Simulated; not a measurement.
`BB1OC1F` + `[SiH3][Zn][Cl]` → `[BH2][Zn][SiH3]` + `FC1OB1Cl`  (redistribution)

Isolated molecules relaxed with PBE0-D4/def2-TZVP; ΔE leaves out vibrations. CCSD(T)/CBS is the MP2 limit (def2-TZVPP, def2-QZVPP) plus CCSD(T) − MP2 in def2-TZVPP, frozen cores. DFT in def2-TZVPP. HSE06 is defined as in plane-wave codes. Scalar relativity is left out up to krypton.

Is it downhill or uphill in electronic energy at CCSD(T)/CBS, and by how much? (An estimate is asked.)

Computed: Uphill: ΔE = +110.7 kJ/mol.

What do these levels give: BLYP-D4, r2SCAN0-D4, HSE06-D4, B2PLYP, PBE, PBE0, r2SCANh, LC-ωPBE, HF/def2-SVP, CCSD/def2-SVP, HF/def2-TZVPP, CCSD(T)/def2-TZVPP? (An estimate is asked.)

Computed: BLYP-D4 106.3, r2SCAN0-D4 114.2, HSE06-D4 108.2, B2PLYP 107.8, PBE 104.7, PBE0 108.3, r2SCANh 113.5, LC-ωPBE 106.9, HF/def2-SVP 113.5, CCSD/def2-SVP 82.3, HF/def2-TZVPP 129.4, CCSD(T)/def2-TZVPP 99.8 kJ/mol.

Largest T1 diagnostic among the species: 0.016.

Leaving LDA and LC-ωPBE aside and taking each functional with its dispersion term where it has one, the values, not all of them listed here, spread over 16.2 kJ/mol, from revPBE-D4 to BHLYP-D4. From PBE to PBE0 (25 % exact exchange), in def2-TZVPP and without D4, ΔE moves by +3.6 kJ/mol. In def2-TZVPP, CCSD(T) changes the Hartree–Fock value by −29.6 kJ/mol (the triples alone add −4.2 kJ/mol) and MP2 changes it by −30.5 kJ/mol.

Wall-clock times of runs on species here (6 to 8 atoms): revPBE-D4/def2-TZVPP single point (4 runs), 0.95 to 2.4 s each; PBE0-D4/def2-TZVP vibrational analysis (4 runs), 46 s to 1.9 min each. They ran on 2 to 4 threads of Arm Neoverse V1 or Arm Neoverse V2 (where recorded). Some hosts were shared, so the times are rough. The program was a development build.
